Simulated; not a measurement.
Species: neutral livermorium. Configuration: [Rn] 5f14 6d10 7s2 7p4 (a chosen configuration; the ground configuration is not known).

Calculated with a radial shooting solver on a logarithmic mesh with Libxc functionals: Dirac Kohn-Sham, PBE, spin-unpolarised, spherical densities, finite nucleus; open shells fill j = l - 1/2 first; Fermi nuclear charge, rms radius 6.12 fm (estimated from 0.836 A^(1/3) + 0.57 fm).

Energy parts (eV):
| part | energy |
|---|---|
| total | -1421506.72 |
| kinetic | 2120088.83 |
| electron-nucleus | -4020303.40 |
| Hartree | 499306.63 |
| exchange-correlation | -20598.77 |

Orbitals (lengths in bohr, moments of r in powers of bohr; <r^-3> diverges for s and p1/2; r(max) is where P^2 peaks):
orbital	occ.	eigenvalue (eV)	r(max)	<r^-3>	<r>
1s1/2	2	-210979.2	0.004763	-	0.009155
2s1/2	2	-43648.39	0.03223	-	0.03748
2p1/2	2	-42721.21	0.02033	-	0.02864
2p3/2	4	-29402.78	0.03314	85120	0.04281
3s1/2	2	-11799.36	0.09351	-	0.1000
3p1/2	2	-11306.58	0.08446	-	0.09192
3p3/2	4	-8066.019	0.1091	23560	0.1172
3d3/2	4	-7256.599	0.08220	4280	0.09964
3d5/2	6	-6730.128	0.08808	2751	0.1063
4s1/2	2	-3436.722	0.2075	-	0.2148
4p1/2	2	-3186.152	0.2012	-	0.2096
4p3/2	4	-2251.824	0.2460	7029	0.2552
4d3/2	4	-1854.748	0.2320	1258	0.2462
4d5/2	6	-1710.256	0.2431	777.0	0.2579
4f5/2	6	-1190.716	0.1977	213.9	0.2368
4f7/2	8	-1147.706	0.2024	192.1	0.2423
5s1/2	2	-928.1013	0.4117	-	0.4225
5p1/2	2	-812.5597	0.4135	-	0.4271
5p3/2	4	-538.1289	0.4963	2060	0.5146
5d3/2	4	-367.9496	0.5098	337.5	0.5396
5d5/2	6	-330.1674	0.5322	204.0	0.5646
5f5/2	6	-127.0111	0.5619	43.77	0.6346
5f7/2	8	-118.4847	0.5736	38.68	0.6494
6s1/2	2	-187.0910	0.8033	-	0.8447
6p1/2	2	-142.9340	0.8357	-	0.8906
6p3/2	4	-80.2789	1.023	441.8	1.109
6d3/2	4	-27.9614	1.182	51.34	1.364
6d5/2	6	-22.4235	1.250	29.16	1.459
7s1/2	2	-20.0868	1.753	-	1.982
7p1/2	2	-9.7260	1.993	-	2.369
7p3/2	2	-3.5827	2.754	33.57	3.458

The highest occupied level is 7p3/2 at -3.583 eV. Summed over all electrons, <r^2> = 95.90 bohr^2, which gives a Langevin (diamagnetic) susceptibility term of -76 x 10^-6 cm^3/mol. The density falls to 0.001 e/bohr^3 at r = 4.84 bohr.

Run time: the calculation behind this took 4.1 s of wall time on one thread (processor not recorded).
